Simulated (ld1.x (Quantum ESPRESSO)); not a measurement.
**Building the PAW potential for terbium (PBE, non-relativistic).**

* Element: terbium (Tb)
* Generator: ld1.x (Quantum ESPRESSO) 7.5
* Type: PAW
* Functional: PBE
* Relativity: non-relativistic
* Frozen core: [Kr] 4d10 4f8
* Valence charge: 11
* Reference configuration: 5s2 5p6 5d1 6s1 6p0 (charge +1)
* Partial waves: 5s (bound): rcut 1.90, rcutus 2.35 bohr; 6s (bound): rcut 1.90, rcutus 2.35 bohr; 5p (bound): rcut 2.60, rcutus 3.15 bohr; 6p (bound, empty): rcut 2.60, rcutus 3.15 bohr; 5d (bound): rcut 2.45, rcutus 3.25 bohr; 5d channel at 0.85 Ry: rcut 2.45, rcutus 3.25 bohr; 5f channel at 0.15 Ry: rcut 2.10, rcutus 2.55 bohr; 5f channel at 2.5 Ry: rcut 2.10, rcutus 2.55 bohr
* Local potential: all-electron potential smoothed inside 1.90 bohr (lloc = -2)
* Core correction: Bessel-smoothed model core inside 2.10 bohr
* Augmentation charge: BESSEL, radius 2.00 bohr

All-electron outer shells of the reference configuration (PBE, non-relativistic, ld1.x):

| shell | level (eV) | outermost node (bohr) | outermost maximum (bohr) |
| --- | --- | --- | --- |
| 5s | -50.85 | 0.68 | 1.25 |
| 5p | -33.20 | 0.71 | 1.37 |
| 4f | -19.67 | – | 0.54 |
| 5d | -9.00 | 0.77 | 1.85 |
| 6s | -8.74 | 1.68 | 3.36 |
| 6p | -5.76 | 1.92 | 4.11 |

What the tests gave:

```json
{
 "Cutoffs needed": "12 Ry and 18 Ry (the cutoffs (Ry, on a coarse ladder) from which the occupation-weighted sum of valence levels, in a spherical-Bessel basis at the reference potential, stays within 10 and 1 mRy of its value at 400 Ry)",
 "Ghost test": "no extra level below or beside the all-electron valence levels (s, p, d, f tested) (spherical-Bessel basis up to 400 Ry, 20 bohr box)",
 "Largest excitation error": "-67 meV (all-electron minus pseudo) for 5s2 5p6 5d0 6s0 6p0, out of 7 test configurations",
 "Lowest eigenvalue of the overlap operator": "0.07 (s channel)"
}
```

Generation and tests took about 4.7 s on one core of a shared server CPU.
